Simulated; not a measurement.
`C[SiH2][BH][GeH3]` + CH₃NH₂ → `CNB[SiH2]C` + GeH₄ at 298.15 K and 1 bar (cleavage of the B–Ge bond).

Computed with an electronic-structure code on PBE0-D4/def2-TZVP structures; ΔE is electronic, products minus reactants. CBS: MP2 limit from def2 TZ/QZ plus the TZ coupled-cluster correction, frozen cores. For Ge outer-core shells are correlated without core-valence functions, which leaves a few kJ/mol of doubt a bond. Scalar relativity is left out up to krypton. One conformer a species, not always the lowest.

```tsv
species	CCSD(T)/CBS energy (Eh)	H − E (kJ/mol)	S (J/(mol·K))
`C[SiH2][BH][GeH3]`	-2433.41459	256.7	388.7
CH₃NH₂	-95.75281	180.0	240.4
`CNB[SiH2]C`	-450.73366	345.3	366.7
GeH₄	-2078.49493	88.5	217.3
```

H − E and S are ideal-gas, rigid-rotor, harmonic terms from PBE0-D4/def2-TZVP, for one conformer and one mirror image of each species. 1 Eh = 2625.50 kJ/mol, R = 8.31446 J/(mol·K).

**Question.** By hand: ΔE, ΔH, ΔS and ΔG.

**Answer.** ΔE = (-450.73366) + (-2078.49493) − (-2433.41459) − (-95.75281) = -0.06119 Eh = -160.7 kJ/mol. Δ(H − E) = 345.3 + 88.5 − 256.7 − 180.0 = -2.9, so ΔH = -163.6 kJ/mol. ΔS = 366.7 + 217.3 − 388.7 − 240.4 = -45.1 J/(mol·K). ΔG = -163.6 − 298.15 × (-45.1)/1000 = -150.2 kJ/mol.

**Question.** By hand: the equilibrium constant, and the temperature at which ΔG would vanish if ΔH and ΔS stayed fixed.

**Answer.** log₁₀ K = −ΔG/(RT ln 10) = 26.3. ΔG = 0 at ΔH/ΔS = 3627 K, far beyond where these terms or the molecules hold.

ΔH outweighs TΔS. A doubt of 5 kJ/mol in ΔE shifts log₁₀ K by 0.9 here. Other conformers and mirror images would add mixing entropy, several J/(mol·K) or more a flexible species. Modes under 60 cm⁻¹, often nearly free rotors, make the harmonic entropy too high. These are equilibria of isolated gas molecules and say nothing of rates. Largest T1 diagnostic: 0.013 (customary marks: 0.02 for closed shells, 0.045 for open ones).

Wall times of runs on species here (5 to 15 atoms): PBE0-D4/def2-TZVP relaxation (4 runs), 2.5 to 35 s each; PBE0-D4/def2-TZVP vibrational analysis (4 runs), 17 s to 2.9 min each. They ran on 2 to 4 threads of Intel Xeon 6975P-C or Intel Xeon Platinum 8581C (where recorded). Some hosts were shared, and the program was a development build.
